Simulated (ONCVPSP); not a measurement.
Building the ONCV potential for polonium (Po) (PBE, scalar-relativistic).

```json
{
 "Element": "Po (Z = 84)",
 "Generator": "ONCVPSP 4.0.1",
 "Type": "optimised norm-conserving Vanderbilt (ONCV)",
 "Functional": "PBE",
 "Relativity": "scalar-relativistic",
 "Frozen core": "[Xe] 4f14",
 "Valence charge": "16",
 "Reference configuration": "5d10 6s2 6p3.75 (charge +0.25)",
 "Partial waves": "6s: rc 1.25 bohr, ncon 4, nbas 8, qcut 4.5 1/bohr, local; 6p: rc 2.05 bohr, ncon 5, nbas 8, qcut 4.2 1/bohr, 2 projectors, debl 1 Ha; 5d: rc 1.25 bohr, ncon 4, nbas 8, qcut 8.7 1/bohr, 1 projector",
 "Local potential": "the s channel",
 "Core correction": "none"
}
```

Problem. Does this generation succeed?

Solution. No. ONCVPSP 4.0.1 stopped with "optimize: ERROR ps0norm > uunorm, code will stop": the continuity conditions at rc already need more norm inside rc than the all-electron wave has, so norm conservation cannot be met. It happened in the s channel.

Time and hardware: the ONCVPSP run behind this lasted 0.27 s of wall time on one thread (processor not recorded).
